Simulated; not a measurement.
Reactions of `C#[C][GeH2][GaH2]`.

Isolated molecules relaxed with PBE0-D4/def2-TZVP; ΔE leaves out vibrations. CBS: MP2 limit from def2 TZ/QZ plus the TZ coupled-cluster correction, frozen cores. This one scheme is used for every species, atoms too. For atomizations the MP2-based limit and the directly extrapolated one differ by several kJ/mol either way, and by 10 to 25 for some Ge, Se and Sn compounds, so smaller differences from it don't rank the levels. No spin–orbit coupling; open shells (•) take unrestricted orbitals. Spin–orbit coupling would lower the free atoms: a little for C; clearly for Ga, Ge. Bonds to Ga, Ge are less sure, by a few kJ/mol each and by 10 to 20 or more in all where they break to atoms, as the def2 sets lack core-valence functions. Scalar relativity is left out up to krypton. Each species was taken in one conformer, which may not be the lowest.

Question: Order these by ΔE at CCSD(T)/CBS, lowest first. (An estimate is asked.)
A. `C#[C][GeH2][GaH2]` → 2 C• + Ga• + Ge• + 5 H•
B. `C#[C][GeH2][GaH2]` + H₂O → `[OH][GaH2]` + `C#[C][GeH3]`
C. `C#[C][GeH2][GaH2]` → `C#[C][GaH2]` + `[GeH2]`
D. `C#[C][GeH2][GaH2]` + `SS` → `C#CSS` + `[GaH2][GeH3]`
E. `C#[C][GeH2][GaH2]` + `[OH][AlH2]` → `[AlH2][O][GaH2]` + `C#[C][GeH3]`
F. `C#[C][GeH2][GaH2]` + `[NH2][GaH2]` → `C#[C][GeH2][GaH][NH2]` + `[GaH3]`

Answer: E (-0.47 eV), B (-0.32 eV), F (-0.01 eV), D (+0.55 eV), C (+1.87 eV), A (+29.80 eV).

Largest T1 diagnostic: 0.015, for `[OH][GaH2]`.

Wall-clock times of runs on species here (3 to 11 atoms): PBE0-D4/def2-TZVP relaxation (14 runs), 0.8 to 83 s each on 2 to 4 threads, plus one NVIDIA H100 GPU for one of the runs; PBE0-D4/def2-TZVP vibrational analysis (13 runs), 0.8 s to 2 min each on 2 to 4 threads. They ran on various AMD EPYC and Arm Neoverse processors (where recorded). Some hosts and some GPUs were shared with other jobs. The program was a development build.
